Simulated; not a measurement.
A set of 12 reactions (hydrolysis), with CCSD(T)/CBS values in kJ/mol:

```tsv
reaction	ΔE
`C#CBBC` + H₂O → `C#CBO` + `BC`	-142.0
`C[CH2][Al]([OH])[Cl]` + H₂O → `O[CH2][Al]([OH])[Cl]` + CH₄	64.9
`C/N=C(\C)N` + H₂O → `C/N=C(\N)O` + CH₄	-14.9
`CO[SiH](O)[SiH2]O` + H₂O → `CO[SiH](O)O` + `O[SiH3]`	-138.7
`Br/C=C/I` + H₂O → `O/C=C\I` + HBr	-1.4
`COBF` + H₂O → `COBO` + H–F	13.8
`[SiH3][S][SbH][SiH3]` + H₂O → `[OH][SbH][SiH3]` + `[SiH3]S`	70.5
`C=C[Si](N)(N)F` + H₂O → `C=C[Si](N)(N)O` + H–F	49.5
`ClC1=CCO1` + H₂O → `OC1=CCO1` + HCl	-11.2
`[CH3][AlH][SiH2][SeH]` + H₂O → `O[SiH2][SeH]` + `[CH3][AlH2]`	-81.7
`[F][Y]([Cl])[Cl]` + H₂O → `[OH][Y]([Cl])[Cl]` + H–F	45.4
`COCC(=N)O` + H₂O → `N=C(O)O` + `COC`	26.6
```

Gas-phase electronic energies from the program, PBE0-D4/def2-TZVP geometries. CBS: MP2 limit from def2 TZ/QZ plus the TZ coupled-cluster correction, frozen cores. This one scheme is used for every species. Double bonds are as drawn, so ΔE can hold a change between cis and trans. Functionals use def2-TZVPP. B3LYP here is the variant with VWN-RPA as its local correlation; programs differ in this. Elements past krypton have def2 core potentials. For Br, I, Sb, Se, Y outer-core shells are correlated without core-valence functions, which leaves a few kJ/mol of doubt a bond. Scalar relativity is left out up to krypton. One conformer a species, not always the lowest.

Give the mean, mean absolute and largest difference (level minus CCSD(T)/CBS, kJ/mol) for: PBE-D4, r2SCAN-D4, ωB97X-V, B2PLYP, r2SCAN, PBE0, B3LYP, MP2/def2-TZVPP, CCSD/def2-TZVPP, CCSD(T)/def2-TZVPP, HF/def2-QZVPP, MP2/def2-QZVPP, SCS-MP2/def2-QZVPP, HF/CBS(def2). (Best estimate.)

The calculation gave: 
```
             level   mean  mean absolute  largest
            PBE-D4   -0.3            9.6     22.3
         r2SCAN-D4   -5.4            7.7    -17.6
           ωB97X-V   -6.3            7.8    -14.4
            B2PLYP   -7.0            8.1    -14.3
            r2SCAN   -6.1            8.5    -18.5
              PBE0   -3.5            8.3    -18.7
             B3LYP   -8.4           11.0    -21.1
    MP2/def2-TZVPP   -2.8            5.2     -9.5
   CCSD/def2-TZVPP   -5.0            5.2     -9.2
CCSD(T)/def2-TZVPP   -3.8            3.8     -5.8
     HF/def2-QZVPP  -14.0           18.4    -29.7
    MP2/def2-QZVPP   -0.4            4.6     -8.7
SCS-MP2/def2-QZVPP   -3.0            4.2    -12.5
      HF/CBS(def2)  -14.0           18.5    -29.9
```

The largest T1 diagnostic in the set is 0.015, for `C#CBO` (customary mark 0.02).

CCSD(T)/CBS is a level of theory with its own doubt, and the functionals carry their triple-zeta basis error, so these figures describe this set and don't rank the functionals.

Wall times of runs on species here (2 to 14 atoms): PBE-D4/def2-TZVPP single point (34 runs), 0.2 to 15 s each on 2 to 4 threads, plus one NVIDIA H100 GPU for 3 of the runs; CCSD(T)/def2-QZVPP single point (7 runs), 0.75 s to 6.2 min each on 2 threads, plus one NVIDIA H100 GPU for one of the runs; MP2/def2-QZVPP single point (27 runs), 3.9 to 75 s each on 2 to 4 threads, plus one NVIDIA H100 GPU for 3 of the runs; PBE0-D4/def2-TZVP vibrational analysis (29 runs), 0.8 s to 7.9 min each on 2 to 4 threads. They ran on various AMD EPYC, Arm Neoverse and Intel Xeon processors (where recorded). Some hosts and some GPUs were shared, and the program was a development build.
